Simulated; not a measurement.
Values are calculated unless marked as measured or tabulated.
All-electron atom: Cu3+ in [Ar] 3d8. Level of theory: non-relativistic Kohn-Sham, OLYP, spin-polarised, spherical densities, point nucleus; open shells are filled with parallel spins first (a radial shooting solver on a logarithmic mesh with Libxc functionals).

Normalised radial functions P(r) = r R(r), r in bohr:

r         2p down    3s up  3s down
0.006428   0.0268   0.1925   0.1917
0.007247   0.0336   0.2117   0.2108
0.008171   0.0422   0.2320   0.2310
0.009213   0.0528   0.2532   0.2522
0.01039    0.0660   0.2752   0.2740
0.01171    0.0824   0.2975   0.2963
0.01321    0.1025   0.3198   0.3184
0.01489    0.1272   0.3413   0.3398
0.01679    0.1574   0.3613   0.3598
0.01893    0.1941   0.3788   0.3772
0.02134    0.2385   0.3927   0.3910
0.02406    0.2917   0.4015   0.3998
0.02713    0.3552   0.4037   0.4020
0.03035    0.4248   0.3982   0.3965
0.03421    0.5116   0.3824   0.3807
0.03858    0.6121   0.3544   0.3529
0.04349    0.7270   0.3126   0.3113
0.04904    0.8563   0.2553   0.2542
0.05529    0.9994   0.1817   0.1809
0.06234    1.1545   0.0915   0.0911
0.07029    1.3187  -0.0140  -0.0140
0.07925    1.4872  -0.1322  -0.1318
0.08936    1.6539  -0.2586  -0.2576
0.1007     1.8108  -0.3865  -0.3849
0.1136     1.9482  -0.5068  -0.5047
0.1281     2.0558  -0.6089  -0.6063
0.1444     2.1231  -0.6804  -0.6774
0.1628     2.1408  -0.7090  -0.7058
0.1836     2.1022  -0.6836  -0.6803
0.2053     2.0128  -0.6038  -0.6006
0.2315     1.8617  -0.4552  -0.4524
0.261      1.6611  -0.2449  -0.2427
0.2943     1.4242   0.0162   0.0175
0.3318     1.1686   0.3088   0.3090
0.3741     0.9139   0.6077   0.6068
0.4218     0.6777   0.8839   0.8821
0.4756     0.4737   1.1089   1.1065
0.5363     0.3100   1.2596   1.2572
0.6046     0.1886   1.3229   1.3210
0.6817     0.1059   1.2978   1.2969
0.7686     0.0544   1.1954   1.1957
0.8667     0.0253   1.0361   1.0373
0.9771     0.0106   0.8450   0.8469
1.102      0.0039   0.6472   0.6494
1.242      0.0013   0.4639   0.4664
1.389      0.0004   0.3190   0.3215
1.567      0.0001   0.1985   0.2009
1.766      0.0000   0.1138   0.1159
1.991      0.0000   0.0597   0.0613
2.245      0.0000   0.0284   0.0295
2.532      0.0000   0.0122   0.0127
2.854      0.0000   0.0046   0.0048
3.218      0.0000   0.0015   0.0016

2p down: eigenvalue -959.72 eV, 0 radial nodes, <r> = 0.208 bohr, 90 % of the charge inside 0.339 bohr. 3s up: eigenvalue -158.58 eV, 2 radial nodes at r = 0.0692, 0.292 bohr, <r> = 0.714 bohr, 90 % of the charge inside 1.07 bohr. 3s down: eigenvalue -155.94 eV, 2 radial nodes at r = 0.0692, 0.292 bohr, <r> = 0.715 bohr, 90 % of the charge inside 1.07 bohr.

The calculation behind this took 0.13 s on one thread (processor not recorded).
